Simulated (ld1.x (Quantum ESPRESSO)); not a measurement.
# LDA (PZ) PAW dataset for Pb (Z = 82), fully relativistic all-electron reference.

ld1.x (Quantum ESPRESSO) 7.5 was run on this input:

```
&input
   title='Pb', zed=82., rel=2, dft='PZ', iswitch=3,
   config='[Xe] 4f14 5d10 6s2 6p1', rel_dist='average',
   nld=5, rlderiv=3.25, eminld=-4.0, emaxld=5.0, deld=0.02
 /
 &inputp
   pseudotype=3, lpaw=.true., tm=.true., lloc=-1, rcloc=1.70,
   nlcc=.false.,
   which_augfun='GAUSS', rmatch_augfun=1.70,
   file_pseudopw='Pb.UPF', file_wfcaegen='ae.wfc', file_wfcncgen='nc.wfc', file_beta='beta', file_chi='chi', file_wfcusgen='us.wfc'
 /
6
6S  1  0   2.00   0.00  1.75  2.35  0.0
6S  1  0   0.00   1.70  1.75  2.35  0.0
6P  2  1   1.00   0.00  2.60  3.00  0.0
6P  2  1   0.00   1.90  2.60  3.00  0.0
5D  3  2  10.00   0.00  2.10  2.20  0.0
5D  3  2   0.00  -1.50  2.10  2.20  0.0
 &test
   configts(1)='5d10 6s2 6p1'
 /
```

Command:

```bash
ld1.x < Pb.in > Pb.out
```

The program printed (shortened: banner, matrices, multipoles, cross overlaps and the repeated all-electron block are left out):

```
Program LD1 v.7.5
     --------------------------- All-electron run ----------------------------

     Pb
     dirac relativistic calculation

     atomic number is 82.00
     dft =PZ   lsd =0 sic =0 latt =0  beta=0.20 tr2=1.0E-14
     Exchange-correlation= PZ
                           (   1   1   0   0   0   0   0)
     mesh =1281 r(mesh) =  98.81810 a.u. xmin = -7.00 dx = 0.01250
     1 Ry =  13.60569312 eV, c = 137.03599908

     n l j   nl                  e(Ry)          e(Ha)          e(eV)
     Spin orbit split results
     1 0 0.5 1S 1( 2.00)     -6462.0271     -3231.0135    -87920.3574
     2 0 0.5 2S 1( 2.00)     -1155.3627      -577.6814    -15719.5109
     2 1 0.5 2P 1( 2.00)     -1109.7606      -554.8803    -15099.0615
     2 1 1.5 2P 1( 4.00)      -948.9717      -474.4859    -12911.4183
     3 0 0.5 3S 1( 2.00)      -277.7154      -138.8577     -3778.5110
     3 1 0.5 3P 1( 2.00)      -257.1137      -128.5568     -3498.2100
     3 1 1.5 3P 1( 4.00)      -221.2458      -110.6229     -3010.2020
     4 0 0.5 4S 1( 2.00)       -63.2548       -31.6274      -860.6258
     4 1 0.5 4P 1( 2.00)       -54.3447       -27.1723      -739.3968
     4 1 1.5 4P 1( 4.00)       -45.5458       -22.7729      -619.6815
     3 2 1.5 3D 1( 4.00)      -187.3065       -93.6533     -2548.4350
     3 2 2.5 3D 1( 6.00)      -179.6694       -89.8347     -2444.5263
     5 0 0.5 5S 1( 2.00)       -11.1533        -5.5767      -151.7489
     5 1 0.5 5P 1( 2.00)        -8.1018        -4.0509      -110.2307
     5 1 1.5 5P 1( 4.00)        -6.4416        -3.2208       -87.6427
     4 2 1.5 4D 1( 4.00)       -31.0143       -15.5071      -421.9707
     4 2 2.5 4D 1( 6.00)       -29.3723       -14.6861      -399.6303
     4 3 2.5 4F 1( 6.00)       -10.5382        -5.2691      -143.3798
     4 3 3.5 4F 1( 8.00)       -10.1681        -5.0841      -138.3443
     5 2 1.5 5D 1( 4.00)        -2.2452        -1.1226       -30.5481
     5 2 2.5 5D 1( 6.00)        -2.0532        -1.0266       -27.9358
     6 0 0.5 6S 1( 2.00)        -1.4372        -0.7186       -19.5548
     6 1 0.5 6P 1( 0.33)        -0.8495        -0.4248       -11.5585
     6 1 1.5 6P 1( 0.67)        -0.7097        -0.3548        -9.6556
     Averaged results
     1 0     1S 1( 2.00)     -6462.0271     -3231.0135    -87920.3574
     2 0     2S 1( 2.00)     -1155.3627      -577.6814    -15719.5109
     2 1     2P 1( 6.00)     -1002.5680      -501.2840    -13640.6327
     3 0     3S 1( 2.00)      -277.7154      -138.8577     -3778.5110
     3 1     3P 1( 6.00)      -233.2017      -116.6009     -3172.8713
     4 0     4S 1( 2.00)       -63.2548       -31.6274      -860.6258
     4 1     4P 1( 6.00)       -48.4787       -24.2394      -659.5866
     3 2     3D 1(10.00)      -182.7242       -91.3621     -2486.0898
     5 0     5S 1( 2.00)       -11.1533        -5.5767      -151.7489
     5 1     5P 1( 6.00)        -6.9950        -3.4975       -95.1720
     4 2     4D 1(10.00)       -30.0291       -15.0145      -408.5664
     4 3     4F 1(14.00)       -10.3267        -5.1634      -140.5024
     5 2     5D 1(10.00)        -2.1300        -1.0650       -28.9807
     6 0     6S 1( 2.00)        -1.4372        -0.7186       -19.5548
     6 1     6P 1( 1.00)        -0.7563        -0.3781       -10.2899

     final scf error:  3.8E-15 reached in  26 iterations

     Etot =  -41834.072498 Ry,  -20917.036249 Ha, -569181.552492 eV

     Ekin =   48701.521228 Ry,   24350.760614 Ha,  662617.952446 eV
     Encl = -105877.065248 Ry,  -52938.532624 Ha,-1440530.858523 eV
     Eh   =   16098.763338 Ry,    8049.381669 Ha,  219034.833639 eV
     Exc  =    -757.291816 Ry,    -378.645908 Ha,  -10303.480053 eV

     normalization and overlap integrals

     s(1S/1S) =  1.000000  <r> =   0.0161  <r2> =    0.0004  r(max) =   0.0099
     s(2S/2S) =  1.000000  <r> =   0.0669  <r2> =    0.0054  r(max) =   0.0575
     s(2P/2P) =  1.000000  <r> =   0.0549  <r2> =    0.0038  r(max) =   0.0426
     s(2P/2P) =  1.000000  <r> =   0.0638  <r2> =    0.0050  r(max) =   0.0495
     s(3S/3S) =  1.000000  <r> =   0.1741  <r2> =    0.0348  r(max) =   0.1622
     s(3P/3P) =  1.000000  <r> =   0.1645  <r2> =    0.0316  r(max) =   0.1504
     s(3P/3P) =  1.000000  <r> =   0.1808  <r2> =    0.0380  r(max) =   0.1663
     s(4S/4S) =  1.000000  <r> =   0.3843  <r2> =    0.1669  r(max) =   0.3609
     s(4P/4P) =  1.000000  <r> =   0.3854  <r2> =    0.1692  r(max) =   0.3609
     s(4P/4P) =  1.000000  <r> =   0.4202  <r2> =    0.2007  r(max) =   0.3939
     s(3D/3D) =  1.000000  <r> =   0.1570  <r2> =    0.0289  r(max) =   0.1295
     s(3D/3D) =  1.000000  <r> =   0.1619  <r2> =    0.0307  r(max) =   0.1328
     s(5S/5S) =  1.000000  <r> =   0.8533  <r2> =    0.8165  r(max) =   0.7932
     s(5P/5P) =  1.000000  <r> =   0.9116  <r2> =    0.9377  r(max) =   0.8235
     s(5P/5P) =  1.000000  <r> =   1.0044  <r2> =    1.1393  r(max) =   0.9101
     s(4D/4D) =  1.000000  <r> =   0.4248  <r2> =    0.2085  r(max) =   0.3842
     s(4D/4D) =  1.000000  <r> =   0.4359  <r2> =    0.2194  r(max) =   0.3939
     s(4F/4F) =  1.000000  <r> =   0.4509  <r2> =    0.2435  r(max) =   0.3476
     s(4F/4F) =  1.000000  <r> =   0.4572  <r2> =    0.2504  r(max) =   0.3520
     s(5D/5D) =  1.000000  <r> =   1.2750  <r2> =    1.8906  r(max) =   1.0574
     s(5D/5D) =  1.000000  <r> =   1.3235  <r2> =    2.0410  r(max) =   1.0841
     s(6S/6S) =  1.000000  <r> =   2.2426  <r2> =    5.6751  r(max) =   1.9509
     s(6P/6P) =  1.000000  <r> =   2.7471  <r2> =    8.5988  r(max) =   2.2951
     s(6P/6P) =  1.000000  <r> =   3.0828  <r2> =   10.8101  r(max) =   2.6007

     ------------------------ End of All-electron run ------------------------

     --------------------- Generating PAW atomic setup --------------------

      Generating local potential from pseudized AE potential:
      Matching radius rcloc =   1.7000

      Local pseudo, rcloc= 1.679 Estimated cut-off energy=     8.71 Ry

      Computing core charge for PAW:

       r > 0.89 : true rho core
       r < 0.89 : rho core = a sin(br)/r    a=  29.18  b=   2.78

      Integrated core pseudo-charge :  14.66

     Fully relativistic calculation: |psi|^2

     Wfc 6S LC norm =  0.99989333 SC norm =  0.00010591 missing  0.00000076
     Speed at rcutus      0.535 a.u.,  v/c =  0.003902,  (v/c)^2 =  0.00001523

     Wfc 6P LC norm =  0.99993170 SC norm =  0.00006800 missing  0.00000030
     Speed at rcutus      0.391 a.u.,  v/c =  0.002853,  (v/c)^2 =  0.00000814

     Wfc 6P LC norm =  0.99994633 SC norm =  0.00005078 missing  0.00000289
     Speed at rcutus      0.466 a.u.,  v/c =  0.003404,  (v/c)^2 =  0.00001159

     Wfc 5D LC norm =  0.99967242 SC norm =  0.00032758 missing  0.00000001
     Speed at rcutus      0.083 a.u.,  v/c =  0.000603,  (v/c)^2 = -0.00000036

     Wfc 5D LC norm =  0.99969472 SC norm =  0.00030520 missing  0.00000007
     Speed at rcutus      0.144 a.u.,  v/c =  0.001047,  (v/c)^2 =  0.00000110
      Wfc-us  6S rcutus= 2.324  Estimated cut-off energy=     8.85 Ry
      Wfc-us  6S rcutus= 2.324  Estimated cut-off energy=    16.73 Ry
      Wfc-us  6P rcutus= 2.984  Estimated cut-off energy=     8.88 Ry
      Wfc-us  6P rcutus= 2.984  Estimated cut-off energy=     8.66 Ry
      Wfc-us  6P rcutus= 2.984  Estimated cut-off energy=    18.07 Ry
      Wfc-us  6P rcutus= 2.984  Estimated cut-off energy=    16.99 Ry
      Wfc-us  5D rcutus= 2.211  Estimated cut-off energy=    24.97 Ry
      Wfc-us  5D rcutus= 2.211  Estimated cut-off energy=    24.84 Ry
      Wfc-us  5D rcutus= 2.211  Estimated cut-off energy=    40.26 Ry
      Wfc-us  5D rcutus= 2.211  Estimated cut-off energy=    36.44 Ry

     Required augmentation: GAUSS   radius:    1.700000
     Message from routine us2paw:
     GAUSS augmentation functions are ususally harder than BESSEL; use BESSEL instead unless you have discontinuity in local potential

     Estimated PAW energy = -854.580299 Ryd

     ------------------- End of pseudopotential generation -------------------

     Computing logarithmic derivative in   3.23669
     Computing logarithmic derivative in   3.23669
     Computing the partial wave expansion
     R is outside the sphere for l=    0 j= 0.50
     R is outside the sphere for l=    0 j= 0.50
     R is outside the sphere for l=    1 j= 0.50
     R is outside the sphere for l=    1 j= 0.50
     R is outside the sphere for l=    1 j= 1.50
     R is outside the sphere for l=    1 j= 1.50
     R is outside the sphere for l=    2 j= 1.50
     R is outside the sphere for l=    2 j= 1.50
     R is outside the sphere for l=    2 j= 2.50
     R is outside the sphere for l=    2 j= 2.50

     ---------------------- Testing the pseudopotential ----------------------

     Pb
     dirac relativistic calculation

     atomic number is 82.00   valence charge is 14.00
     dft = SLA  PZ   NOGX NOGC   lsd =0 sic =0 latt =0  beta=0.20 tr2=1.0E-14
     mesh =1281 r(mesh) =  98.81810 xmin = -7.00 dx = 0.01250

     n l  j  nl             e AE (Ry)       e PS (Ry)    De AE-PS (Ry)
     3 2 1.5 5D   1( 4.00)       -2.24525       -2.24525        0.00000
     3 2 2.5 5D   1( 6.00)       -2.05324       -2.05325        0.00000
     1 0 0.5 6S   1( 2.00)       -1.43725       -1.43725        0.00000
     2 1 0.5 6P   1( 0.33)       -0.84953       -0.84953        0.00000
     2 1 1.5 6P   1( 0.67)       -0.70967       -0.70967        0.00000

     eps = 6.6E-15  iter =  3

     Etot =  -41834.072498 Ry,  -20917.036249 Ha, -569181.552492 eV
     Etotps =  -854.580309 Ry,    -427.290155 Ha,  -11627.157433 eV

     Ekin =     263.126319 Ry,     131.563160 Ha,    3580.015952 eV
     Encl =    -459.694495 Ry,    -229.847248 Ha,   -6254.462234 eV
     Ehrt =      99.279679 Ry,      49.639840 Ha,    1350.768850 eV
     Ecxc =    -757.291812 Ry,    -378.645906 Ha,  -10303.480002 eV

     ---------------------- End of pseudopotential test ----------------------
```

Generation and configuration tests took about 5.3 s on one core of a shared server CPU.

Transferability test of the new file with ld1.x, input:

```
&input
   title='Pb', zed=82., rel=2, dft='PZ', iswitch=2,
   config='[Xe] 4f14 5d10 6s2 6p1', rel_dist='average'
 /
 &test
   file_pseudo='Pb.UPF', nconf=8,
   configts(1)='5d10 6s2 6p1',
   configts(2)='5d10 6s2 6p2',
   configts(3)='5d10 6s2 6p0',
   configts(4)='5d10 6s1 6p0',
   configts(5)='5d10 6s0 6p0',
   configts(6)='5d10 6s2 6p2.3',
   configts(7)='5d10 6s2 6p1.5',
   configts(8)='5d10 6s1 6p2'
 /
```

```bash
ld1.x < Pb.test.in > Pb.test.out
```

Pseudopotential blocks of its output, shortened (energy terms left out):

```
     ---------------------- Testing the pseudopotential ----------------------

     n l  j  nl             e AE (Ry)       e PS (Ry)    De AE-PS (Ry)
     3 2 1.5 5D   1( 4.00)       -2.24525       -2.24525        0.00000
     3 2 2.5 5D   1( 6.00)       -2.05324       -2.05325        0.00000
     1 0 0.5 6S   1( 2.00)       -1.43725       -1.43725        0.00000
     2 1 0.5 6P   1( 0.33)       -0.84953       -0.84953        0.00000
     2 1 1.5 6P   1( 0.67)       -0.70967       -0.70967        0.00000

     eps = 6.6E-15  iter =  3

     Etot =  -41834.072498 Ry,  -20917.036249 Ha, -569181.552491 eV
     Etotps =  -854.580309 Ry,    -427.290155 Ha,  -11627.157433 eV

     ---------------------- End of pseudopotential test ----------------------

          ---------------------- Testing the pseudopotential ----------------------

     n l  j  nl             e AE (Ry)       e PS (Ry)    De AE-PS (Ry)
     3 2 1.5 5D   1( 4.00)       -1.67342       -1.67024       -0.00318
     3 2 2.5 5D   1( 6.00)       -1.48224       -1.47924       -0.00300
     1 0 0.5 6S   1( 2.00)       -0.90162       -0.90181        0.00019
     2 1 0.5 6P   1( 0.67)       -0.35466       -0.35516        0.00050
     2 1 1.5 6P   1( 1.33)       -0.24403       -0.24455        0.00053

     eps = 2.4E-15  iter = 14

     Etot =  -41834.583882 Ry,  -20917.291941 Ha, -569188.510230 eV
     Etotps =  -855.092066 Ry,    -427.546033 Ha,  -11634.120245 eV
     dEtot_ae =      -0.511384 Ry
     dEtot_ps =      -0.511757 Ry,   Delta E=       0.000373 Ry

     ---------------------- End of pseudopotential test ----------------------

          ---------------------- Testing the pseudopotential ----------------------

     n l  j  nl             e AE (Ry)       e PS (Ry)    De AE-PS (Ry)
     3 2 1.5 5D   1( 4.00)       -2.91353       -2.91686        0.00333
     3 2 2.5 5D   1( 6.00)       -2.72001       -2.72318        0.00317
     1 0 0.5 6S   1( 2.00)       -2.04789       -2.04677       -0.00112
     2 1 0.5 6P   1( 0.00)       -1.41334       -1.41150       -0.00184
     2 1 1.5 6P   1( 0.00)       -1.24136       -1.23940       -0.00196

     eps = 5.0E-16  iter = 13

     Etot =  -41833.049127 Ry,  -20916.524563 Ha, -569167.628819 eV
     Etotps =  -853.557767 Ry,    -426.778883 Ha,  -11613.245040 eV
     dEtot_ae =       1.023371 Ry
     dEtot_ps =       1.022542 Ry,   Delta E=       0.000829 Ry

     ---------------------- End of pseudopotential test ----------------------

          ---------------------- Testing the pseudopotential ----------------------

     n l  j  nl             e AE (Ry)       e PS (Ry)    De AE-PS (Ry)
     3 2 1.5 5D   1( 4.00)       -3.76851       -3.77715        0.00864  !
     3 2 2.5 5D   1( 6.00)       -3.57122       -3.57944        0.00822  !
     1 0 0.5 6S   1( 1.00)       -2.78994       -2.78745       -0.00250
     2 1 0.5 6P   1( 0.00)       -2.09737       -2.09350       -0.00388
     2 1 1.5 6P   1( 0.00)       -1.88670       -1.88269       -0.00401

     eps = 6.9E-15  iter = 18

     Etot =  -41830.633165 Ry,  -20915.316583 Ha, -569134.757984 eV
     Etotps =  -851.143518 Ry,    -425.571759 Ha,  -11580.397511 eV
     dEtot_ae =       3.439333 Ry
     dEtot_ps =       3.436791 Ry,   Delta E=       0.002542 Ry

     ---------------------- End of pseudopotential test ----------------------

          ---------------------- Testing the pseudopotential ----------------------

     n l  j  nl             e AE (Ry)       e PS (Ry)    De AE-PS (Ry)
     3 2 1.5 5D   1( 4.00)       -4.67018       -4.69128        0.02110  !
     3 2 2.5 5D   1( 6.00)       -4.46846       -4.48844        0.01998  !
     1 0 0.5 6S   1( 0.00)       -3.56103       -3.55604       -0.00499
     2 1 0.5 6P   1( 0.00)       -2.81079       -2.80392       -0.00687  !
     2 1 1.5 6P   1( 0.00)       -2.56006       -2.55341       -0.00665  !

     eps = 5.8E-15  iter = 16

     Etot =  -41827.459459 Ry,  -20913.729730 Ha, -569091.577518 eV
     Etotps =  -847.973545 Ry,    -423.986772 Ha,  -11537.267824 eV
     dEtot_ae =       6.613039 Ry
     dEtot_ps =       6.606764 Ry,   Delta E=       0.006274 Ry

     ---------------------- End of pseudopotential test ----------------------

          ---------------------- Testing the pseudopotential ----------------------

     n l  j  nl             e AE (Ry)       e PS (Ry)    De AE-PS (Ry)
     3 2 1.5 5D   1( 4.00)       -1.52871       -1.52479       -0.00393
     3 2 2.5 5D   1( 6.00)       -1.33765       -1.33393       -0.00371
     1 0 0.5 6S   1( 2.00)       -0.76332       -0.76338        0.00007
     2 1 0.5 6P   1( 0.77)       -0.22660       -0.22702        0.00042
     2 1 1.5 6P   1( 1.53)       -0.12427       -0.12472        0.00044

     eps = 3.5E-15  iter = 17

     Etot =  -41834.649488 Ry,  -20917.324744 Ha, -569189.402837 eV
     Etotps =  -855.157801 Ry,    -427.578901 Ha,  -11635.014617 eV
     dEtot_ae =      -0.576990 Ry
     dEtot_ps =      -0.577492 Ry,   Delta E=       0.000503 Ry

     ---------------------- End of pseudopotential test ----------------------

          ---------------------- Testing the pseudopotential ----------------------

     n l  j  nl             e AE (Ry)       e PS (Ry)    De AE-PS (Ry)
     3 2 1.5 5D   1( 4.00)       -1.94470       -1.94303       -0.00168
     3 2 2.5 5D   1( 6.00)       -1.75319       -1.75161       -0.00158
     1 0 0.5 6S   1( 2.00)       -1.15755       -1.15776        0.00021
     2 1 0.5 6P   1( 0.50)       -0.59114       -0.59155        0.00041
     2 1 1.5 6P   1( 1.00)       -0.46616       -0.46659        0.00043

     eps = 2.9E-15  iter = 11

     Etot =  -41834.387735 Ry,  -20917.193868 Ha, -569185.841514 eV
     Etotps =  -854.895671 Ry,    -427.447835 Ha,  -11631.448149 eV
     dEtot_ae =      -0.315237 Ry
     dEtot_ps =      -0.315362 Ry,   Delta E=       0.000124 Ry

     ---------------------- End of pseudopotential test ----------------------

          ---------------------- Testing the pseudopotential ----------------------

     n l  j  nl             e AE (Ry)       e PS (Ry)    De AE-PS (Ry)
     3 2 1.5 5D   1( 4.00)       -2.36876       -2.36716       -0.00160
     3 2 2.5 5D   1( 6.00)       -2.17518       -2.17367       -0.00152
     1 0 0.5 6S   1( 1.00)       -1.52036       -1.52058        0.00022
     2 1 0.5 6P   1( 0.67)       -0.91632       -0.91677        0.00045
     2 1 1.5 6P   1( 1.33)       -0.76743       -0.76792        0.00049

     eps = 2.7E-15  iter = 14

     Etot =  -41833.380351 Ry,  -20916.690175 Ha, -569172.135352 eV
     Etotps =  -853.888255 Ry,    -426.944127 Ha,  -11617.741555 eV
     dEtot_ae =       0.692147 Ry
     dEtot_ps =       0.692054 Ry,   Delta E=       0.000093 Ry

     ---------------------- End of pseudopotential test ----------------------
```
